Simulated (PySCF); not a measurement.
singlet silylene (H2Si), singlet, at a GFN2-xTB geometry; CASSCF(6,5)/STO-3G in PySCF.

This input is right and runs as meant.

Here is a job for PySCF.
```python
from pyscf import gto, scf, mcscf
import numpy

mol = gto.Mole()
mol.atom = '''
    Si   -0.006668   -0.002780    0.122759
    H     0.047787    1.131724   -0.834069
    H     0.045568   -1.092808   -0.884561
'''
mol.basis = 'sto-3g'
mol.charge = 0
mol.spin = 0
mol.verbose = 4
mol.build()

mf = scf.RHF(mol)
mf.kernel()
mc = mcscf.CASSCF(mf, 5, 6)
mc.fix_spin_(ss=0.0)
mc.kernel()
occ = numpy.linalg.eigvalsh(mc.fcisolver.make_rdm1(mc.ci, mc.ncas, mc.nelecas))[::-1]
ss = mc.fcisolver.spin_square(mc.ci, mc.ncas, mc.nelecas)[0]
print('natural occupations', occ.round(4), ' <S^2>', round(ss, 4))
```

It converges to -286.69666 Eh.

Edit:
```diff
 mf.kernel()
-mc = mcscf.CASSCF(mf, 5, 6)
+mc = mcscf.CASSCF(mf, 12, 6)
 mc.fix_spin_(ss=0.0)
```

Problem. Predict the outcome of the edited job.

Solution. The active space reaches past the basis. The run stops with an error: `AssertionError`.

Edit:
```diff
 mf.kernel()
-mc = mcscf.CASSCF(mf, 5, 6)
+mc = mcscf.CASSCF(mf, 6, 5)
 mc.fix_spin_(ss=0.0)
```

Problem. What does the program do after this edit?

Solution. The numbers of orbitals and electrons are swapped; PySCF takes orbitals first. The run stops with an error: `AssertionError`.

Edit:
```diff
 mc.fix_spin_(ss=0.0)
+mc.max_cycle_macro = 1
 mc.kernel()
```

Problem. Predict the outcome of the edited job.

Solution. max_cycle_macro is too small. The run doesn't converge: `1-step CASSCF not converged,   1 macro ( 11 JK   4 micro) steps`.
